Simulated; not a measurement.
The numbers below are computed, except where a source is named.
Np IV, configuration [Rn] 5f3 6d1 (not the ground configuration). Level of theory: scalar-relativistic Kohn-Sham, r2SCAN, spin-polarised, spherical densities, finite nucleus; open shells are filled with parallel spins first (spin-orbit coupling, left out, can overturn this in heavy ions); meta-GGA in the generalised Kohn-Sham scheme; Fermi nuclear charge, rms radius 5.7436 fm (a radial shooting solver on a logarithmic mesh with Libxc functionals). Some entries of the table are withheld. Estimate them.

orbital  occ.  eigenvalue (eV)  <r> (bohr)
1s down     1        -119186.3     0.01344
1s up       1        -119186.3     0.01344
2s up       1        -22439.32     0.05639
2s down     1        -22439.30     0.05639
2p up       3        -18586.08     0.05269
2p down     3        -18586.05     0.05269
3s up       1        -5723.651      0.1454
3s down     1        -5723.198      0.1454
3p up       3        -4652.961      0.1499
3p down     3        -4652.489      0.1499
3d up       5        -3734.542      0.1365
3d down     5        -3734.172      0.1365
4s up       1        -1498.919      0.3146
4s down     1        -1498.683      0.3146
4p up       3        -1147.990      0.3390
4p down     3        -1147.832      0.3390
4d up       5        -797.5330      0.3518
4d down     5        -797.3367      0.3518
4f up       7        -428.7625      0.3475
4f down     7        -428.3627      0.3474
5s up       1        -359.1061      0.6551
5s down     1        -357.6949      0.6537
5p up       3        -250.4489      0.7362
5p down     3        -248.4900      0.7344
5d up       5        -135.5705      0.8598
5d down     5        -133.1027      0.8577
6s up       1         -78.1829       1.422
6s down     1         -75.8434       1.430
6p up       3         -50.7411       1.713
6p down     3         -48.6783       1.720
5f up       3         -31.5348         (1)
5f down     0         -28.7377         (2)
6d up       1              (3)       2.391
7s up       0         -22.8757         (4)
6d down     0              (5)       2.389
7s down     0         -20.4750         (6)
7p up       0         -16.4008       3.918

Answer. 
(1) 5f up <r> (bohr): 1.291
(2) 5f down <r> (bohr): 1.294
(3) 6d up eigenvalue (eV): -24.3494
(4) 7s up <r> (bohr): 3.152
(5) 6d down eigenvalue (eV): -22.0670
(6) 7s down <r> (bohr): 3.221

Cost: the calculation behind this took 0.44 s (wall time) on one thread (processor not recorded).
